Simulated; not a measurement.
## Abstraction of H: CH2O2 + SnH(CH3)(SiH3) → CHO2 + SnH2(CH3)(SiH3)

Species: CH2O2 (formic acid) `O=CO`, singlet; SnH(CH3)(SiH3), doublet; CHO2 `O=[C]O`, doublet; SnH2(CH3)(SiH3), singlet. A radical takes H: the energy is the difference in strength between the C–H bond broken and the Sn–H bond made.

Shapes, held fixed at every level: PBE0-D4/def2-TZVP. Flexible molecules stand in one conformer, not always the lowest. Programs: an electronic-structure code. The zero-point and thermal change to 298 K, harmonic and unscaled (PBE0-D4/def2-TZVP), is -13.5 kJ/mol.

```csv
level,kind,ΔH(298 K) (kJ/mol),less CCSD(T)/def2-TZVPP,core time (sum over the molecules)
MP2/def2-SVP,perturbation theory,+109.5,+7.9,–
B3LYP-D4/def2-TZVPP,global hybrid,+103.8,+2.2,49 s
BHLYP-D4/def2-TZVPP,global hybrid,+104.1,+2.5,43 s
PBE0-D4/def2-TZVPP,global hybrid,+105.2,+3.6,40 s
CCSD(T)/def2-SVP,coupled cluster or CI,+103.0,+1.4,68 s
CCSD/def2-SVP,coupled cluster or CI,+104.4,+2.8,–
CCSD(T)/def2-TZVPP,coupled cluster or CI,+101.6,0.0,33 min
```

The highest level, CCSD(T)/def2-TZVPP, gives ΔH(298 K) = +101.6 kJ/mol; the levels span +101.6 to +109.5. The column of differences is taken from that level and isn't an error. No measured value is set beside it here. Open shells run unrestricted. For atoms past krypton def2 sets carry core potentials with scalar relativity. Outer-core shells of Sn are correlated, in sets that cover them unevenly. Core time is wall time times threads, on shared x86 and Arm servers, and rough.

Time and hardware: 24 timed runs behind this (inputs of 4 to 11 atoms) needed 1.2 s to 6 min of wall time each (median 5.4 s), on 2 to 4 threads of AMD EPYC (where recorded). For example: PBE0-D4/def2-TZVPP single point (4 runs), 1.3 to 6.5 s each; PBE0-D4/def2-TZVP vibrational analysis (4 runs), 13 s to 2.2 min each. Each time covers all that its run computed. Some hosts were shared, and the program was a development build.
